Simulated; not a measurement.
One change: `O[SiH2][SeH]` becomes `C[Se][SiH2]O`.

PBE0-D4/def2-TZVP geometries, multiplicity 1. Each molecule was computed in one conformer, which needn't be the lowest.

Scalar relativity is left out up to krypton.

```json
{"property": "HOMO energy (B3LYP/def2-TZVPP) / eV", "`O[SiH2][SeH]`": "-7.02"}
{"property": "LUMO energy (B3LYP/def2-TZVPP) / eV", "`O[SiH2][SeH]`": "-0.40"}
{"property": "HOMO–LUMO gap (PBE0/def2-TZVPP) / eV", "`O[SiH2][SeH]`": "7.14"}
{"property": "LUMO energy (PBE/def2-TZVPP) / eV", "`O[SiH2][SeH]`": "-1.00"}
{"property": "LUMO energy (ωB97M-V/def2-TZVPP) / eV", "`O[SiH2][SeH]`": "1.63"}
{"property": "LUMO energy (PBE0/def2-TZVPP) / eV", "`O[SiH2][SeH]`": "-0.13"}
```

Problem. Give the same properties after the change, and the shifts. (Estimate.)

Solution. The calculation gave: 
```tsv
property	`C[Se][SiH2]O`	shift
HOMO energy (B3LYP/def2-TZVPP) / eV	-6.42	0.60
LUMO energy (B3LYP/def2-TZVPP) / eV	-0.26	0.14
HOMO–LUMO gap (PBE0/def2-TZVPP) / eV	6.65	-0.49
LUMO energy (PBE/def2-TZVPP) / eV	-0.89	0.11
LUMO energy (ωB97M-V/def2-TZVPP) / eV	1.70	0.07
LUMO energy (PBE0/def2-TZVPP) / eV	0.00	0.13
```

With PBE0 the HOMO rises by 0.61 eV and the LUMO rises by 0.13 eV, so the gap narrows by about 0.48 eV. PBE moves the HOMO by 0.58 eV and ωB97M-V by 0.62 eV.

B3LYP here is the variant with VWN-RPA as its local correlation; programs differ in this.

Spin–orbit coupling is left out; it splits and shifts lone-pair levels of the heavy atoms by tenths of an eV.

Positive LUMOs are unbound, so they and the gaps depend on the basis.

Wall-clock times of runs on species here (7 to 10 atoms): PBE0-D4/def2-TZVPP single point (2 runs), 2.5 to 2.8 s each on 2 to 4 threads; B97M-V/def2-TZVPP single point, 9.5 s on 2 threads; wB97M-V/def2-TZVPP single point (2 runs), 9.5 to 11 s each on 2 to 4 threads; PBE0-D4/def2-TZVP relaxation (2 runs), 23 to 55 s each on 2 to 4 threads; PBE0-D4/def2-TZVP vibrational analysis, 97 s on 2 threads. They ran on Arm Neoverse V1 or Arm Neoverse V2. The hosts were shared, so the times are rough. The program was a development build.
